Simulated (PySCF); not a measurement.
A side-by-side comparison of computed properties.

First species: C6H5Cl.
Geometry (GFN2-xTB, Å), atoms numbered from 1 in this order:
```xyz
12
C6H5Cl angstrom
Cl     2.8714   -0.1834    0.9034
C      1.3986   -0.0011    0.0696
C      0.8625    0.9491   -0.6941
C     -0.4361    0.1896   -0.8680
C     -1.4220    0.3832    0.2653
C     -0.8774   -0.5535    1.0339
C      0.1969   -0.9146    0.0309
H      1.1735    1.9176   -1.0306
H     -0.8028    0.0087   -1.8708
H     -2.2311    1.0799    0.3743
H     -1.0607   -0.9277    2.0226
H      0.3284   -1.9486   -0.2625
```

Second species: C₆H₅Cl.
InChI=1S/C6H5Cl/c1-5-2-3-6(5)4-7/h2-4H,1H2/b6-4+

Levels: PBE0/def2-SVPD for dipole moment, HOMO energy, LUMO energy, HOMO–LUMO gap, static isotropic polarisability and electronic spatial extent ⟨r²⟩ about the centre of nuclear charge; TDDFT PBE0/def2-SVPD for lowest singlet excitation; TDA PBE0/def2-SVPD for lowest triplet excitation (Tamm–Dancoff); GFN2-xTB for rotational constant A and rotational constant C. Geometries: GFN2-xTB. All species are isolated and taken at one optimised geometry, non-relativistic unless stated; the electronic structure was computed with PySCF and density fitting.

Values for the first species:

| Property | Result |
| --- | --- |
| Dipole moment | 1.63 D |
| HOMO energy | -7.00 eV |
| LUMO energy | -0.66 eV |
| HOMO–LUMO gap | 6.34 eV |
| Lowest singlet excitation | 5.22 eV |
| Lowest triplet excitation (Tamm–Dancoff) | 3.75 eV |
| Static isotropic polarisability | 75.5 au |
| Electronic spatial extent ⟨r²⟩ about the centre of nuclear charge | 839 bohr² |
| Rotational constant A | 5.878 GHz |
| Rotational constant C | 1.402 GHz |

**Question.** Estimate the same properties for the second species, and the change in each.

**Answer.** 
| property | first | second | second less first |
| --- | --- | --- | --- |
| dipole moment | 1.63 D | 1.77 D | +0.14 D |
| HOMO energy | -7.00 eV | -6.84 eV | +0.16 eV |
| LUMO energy | -0.66 eV | -1.30 eV | -0.64 eV |
| HOMO–LUMO gap | 6.34 eV | 5.54 eV | -0.80 eV |
| lowest singlet excitation | 5.22 eV | 4.66 eV | -0.56 eV |
| lowest triplet excitation (Tamm–Dancoff) | 3.75 eV | 2.98 eV | -0.77 eV |
| static isotropic polarisability | 75.5 au | 89.1 au | +13.6 au |
| electronic spatial extent ⟨r²⟩ about the centre of nuclear charge | 839 bohr² | 1046 bohr² | +207 bohr² |
| rotational constant A | 5.878 GHz | 5.581 GHz | -0.297 GHz |
| rotational constant C | 1.402 GHz | 1.033 GHz | -0.369 GHz |

On the first: The vertical singlet–triplet gap S1 − T1 is 1.47 eV (TDDFT singlet less Tamm–Dancoff triplet; S1: HOMO→LUMO, weight 0.95; T1: HOMO→LUMO, weight 0.83). The principal polarisabilities are 58.9, 73.8 and 93.9 au; their mean is the isotropic value.

On the second: No computed singlet falls in the visible range (750 to 380 nm, 1.65 to 3.26 eV); S1 lies 1.40 eV above its blue end.

Cost: two timed runs behind this (TDDFT PBE0/def2-SVPD; inputs of 12 atoms) needed 22 s of wall time each, on one thread of AMD EPYC 7R43 or Arm Neoverse V1. The hosts were shared with other jobs, which can slow a run.
